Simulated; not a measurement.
AlCl2(SMe) (CH3AlCl2S). Total charge 0; singlet. Geometry r2SCAN-D4/def2-SVP, basis def2-TZVP.

Cartesian coordinates in Å:
```
Al 0.950 1.247 -0.617
Cl 2.539 -0.062 -0.208
Cl 1.345 3.131 -1.432
S -1.094 0.684 -0.223
C -0.944 -0.998 0.510
H 0.087 -1.374 0.478
H -1.596 -1.673 -0.061
H -1.287 -0.956 1.552
```

```
run  HOMO (eV)  LUMO (eV)
  A      -7.78      -0.72
  B      -7.12      -1.12
  C      -6.23      -1.69
  D      -8.90       0.01
  E      -7.60      -0.95
  F      -8.64      -0.11
```

**Question.** The runs used BHLYP, BLYP, CAM-B3LYP, PBE0, r2SCAN0, r2SCANh. Estimate which is which.

**Answer.** A r2SCAN0 (25 % exact exchange); B r2SCANh (10 % exact exchange); C BLYP (0 % exact exchange); D CAM-B3LYP (range-separated); E PBE0 (25 % exact exchange); F BHLYP (50 % exact exchange). Exact exchange lowers occupied and raises empty levels; among semilocal functionals meta-GGAs tend to open the gap a little, and such runs are hard to tell apart. The gap grows from 4.54 eV (BLYP) to 8.91 eV (CAM-B3LYP).

Timing: 6 timed runs behind this (inputs of 8 atoms) took 1.7 to 4.6 s of wall time each (median 2.7 s), on 4 threads of Arm Neoverse V2. Launch command: `dft run in.yaml --threads 4 --pin off --events-out ev --progress --plain --max-ram 3916MiB`. The hosts were shared, and the program was a development build.
